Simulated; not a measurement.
Reactions of CH$_{8}$SSi$_{2}$, SMILES `C[SiH2][SiH2]S`.

Gas-phase electronic energies from the program, PBE0-D4/def2-TZVP geometries. CCSD(T)/CBS is the MP2 limit (def2-TZVPP, def2-QZVPP) plus CCSD(T) − MP2 in def2-TZVPP, frozen cores. This one scheme is used for every species. Functionals use def2-TZVPP. B3LYP here is the variant with VWN-RPA as its local correlation; programs differ in this. Open shells (•) are unrestricted, without spin–orbit coupling. For Se outer-core shells are correlated without core-valence functions, which leaves a few kJ/mol of doubt a bond. Scalar relativity is left out up to krypton. One conformer a species, not always the lowest.

```
                                                         reaction  CCSD(T)/CBS(def2) (kcal/mol)
                `C[SiH2][SiH2]S` + `BN` → `BN[SiH2]C` + `[SiH3]S`                             ?
      `C[SiH2][SiH2]S` + `O[SiH3]` → `O[SiH2][SiH2]S` + `C[SiH3]`                           1.0
              `C[SiH2][SiH2]S` + `C=C` → `C=C[SiH2][SiH2]S` + CH₄                             ?
                  `C[SiH2][SiH2]S` + H–F → `C[SiH2][SiH2]F` + H₂S                         -14.3
                 `C[SiH2][SiH2]S` + HCl → `C[SiH2][SiH2]Cl` + H₂S                          -8.5
             `C[SiH2][SiH2]S` + H₂Se → `C[SiH2][SiH2][SeH]` + H₂S                          -2.2
                          `C[SiH2][SiH2]S` → `[SiH3]S` + `C[SiH]`                          56.7
                    `C[SiH2][SiH2]S` + H₂ → `[SiH3][SiH2]S` + CH₄                          -6.2
                    `C[SiH2][SiH2]S` → `[SH]`• + `C[SiH2][SiH2]`•                          89.2
`C[SiH2][SiH2]S` + `N[SiH](O)O` → `C[SiH2]N[SiH](O)O` + `[SiH3]S`                             ?
```

Problem. Fill in the missing values. (Estimate.)

Solution. The program gave: `C[SiH2][SiH2]S` + `BN` → `BN[SiH2]C` + `[SiH3]S`: -9.9 kcal/mol; `C[SiH2][SiH2]S` + `C=C` → `C=C[SiH2][SiH2]S` + CH₄: -2.4 kcal/mol; `C[SiH2][SiH2]S` + `N[SiH](O)O` → `C[SiH2]N[SiH](O)O` + `[SiH3]S`: -13.6 kcal/mol.

Largest T1 diagnostic: 0.013, for `C[SiH2][SiH2]`•.

Wall times of runs on species here (2 to 15 atoms): PBE0-D4/def2-TZVPP single point (24 runs), 0.05 to 13 s each on 2 to 4 threads, plus one NVIDIA H100 GPU for one of the runs; CCSD(T)/def2-QZVPP single point (13 runs), 0.15 s to 3.9 min each on 2 threads, plus one NVIDIA H100 GPU for 4 of the runs; PBE0-D4/def2-TZVP relaxation (24 runs), 0.15 to 74 s each on 2 to 4 threads, plus one NVIDIA H100 GPU for one of the runs; PBE0-D4/def2-TZVP vibrational analysis (21 runs), 0.15 s to 7.8 min each on 2 to 4 threads. They ran on various AMD EPYC and Arm Neoverse processors (where recorded). Some hosts and some GPUs were shared with other jobs. The program was a development build.
